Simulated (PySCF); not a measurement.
## Gas-phase XPS of (EtZn-mu-Br)2, computed

Species: (EtZn-mu-Br)2, C₄H₁₀Br₂Zn₂ (singlet state).
Z-matrix (Å and degrees, PBE0-D3(BJ)/def2-SVP geometry), rows numbered from 1:
```
Zn
C   1  1.9623
C   2  1.5268  1  112.77
Br  1  2.4801  2  128.27  3   -80.31
Zn  4  2.4742  1   84.60  2   160.50
C   5  1.9671  4  135.71  1  -164.10
C   6  1.5261  5  114.25  4   114.46
Br  1  2.4666  2  136.53  3    88.91
H   2  1.1032  1  107.31  3   121.84
H   2  1.1024  1  108.67  3  -123.38
H   3  1.1025  2  111.98  1    59.21
H   3  1.1041  2  112.04  1   179.09
H   3  1.1022  2  112.16  1   -60.88
H   6  1.1029  5  107.78  4    -9.06
H   6  1.1037  5  107.26  4  -122.99
H   7  1.1020  6  112.10  5    58.46
H   7  1.1021  6  112.19  5   -61.83
H   7  1.1043  6  111.84  5   178.38
```

Theory: delta-SCF UKS SCAN, pcX-2 on the ionised atom (unc-x2c-TZVPall on a metal), pcseg-1 elsewhere, spin-free X2C in PySCF 2.14.0. Vertical ΔSCF values, vacuum level as zero.

Q: Give the core binding energies atom by atom.

A: 
```json
{"atom(s)": "Zn1/Zn5", "environment": "zinc bonded to 2 Br and C", "level": "Zn 2p3/2", "binding energy (eV)": "1026.31", "2p1/2 (eV)": "1050.47", "above the level's lowest (eV)": "0.00", "count": "2"}
{"atom(s)": "C2/C6", "environment": "carbon bonded to C, Zn and 2 H", "level": "C 1s", "binding energy (eV)": "289.61", "2p1/2 (eV)": "–", "above the level's lowest (eV)": "0.00", "count": "2"}
{"atom(s)": "C3/C7", "environment": "carbon bonded to C and 3 H", "level": "C 1s", "binding energy (eV)": "290.45", "2p1/2 (eV)": "–", "above the level's lowest (eV)": "+0.84", "count": "2"}
```

Lowest listed C 1s: C2/C6, bonded to C, 2 H and Zn. Highest, 0.84 eV above it: C3/C7, bonded to C and 3 H.

Q: What is the longest wavelength that can ionise C 1s of C3/C7 vertically?

A: λ = hc/E = 12398.42 eV Å / 290.45 eV = 42.687 Å.

Q: Give the binding energy of C 1s of C3/C7 in hartree and in kJ/mol.

A: 290.45 eV = 10.6738 Eh = 28024 kJ/mol.

One atom of each set of topologically equivalent atoms was ionised and stands for the set; in this conformer not all members are related by symmetry, and their own values weren't computed. Spin–orbit coupling isn't in the SCF: each 2p doublet comes from a relaxed spin-free hole plus a matrix of the shell (mean-field spin–orbit coupling and the ground-state 2p splitting), with 2p3/2 averaged over its two sublevels. 2p1/2 minus 2p3/2 (ligand field included): Zn 24.16 eV. Satellites of the metal's 2p lines aren't described. No level of bromine is listed. Geometry: PBE0-D3(BJ)/def2-SVP; no solvent, vibrations or thermal averaging. Metal 2p energies of this one-determinant scheme are less reliable than its 1s energies.

On 2 threads of an AMD EPYC 7R43, shared host with 256 logical CPUs at a one-minute load of 125, this took 45 s wall, 2.0 min CPU and 1.3 GiB of memory at its peak.
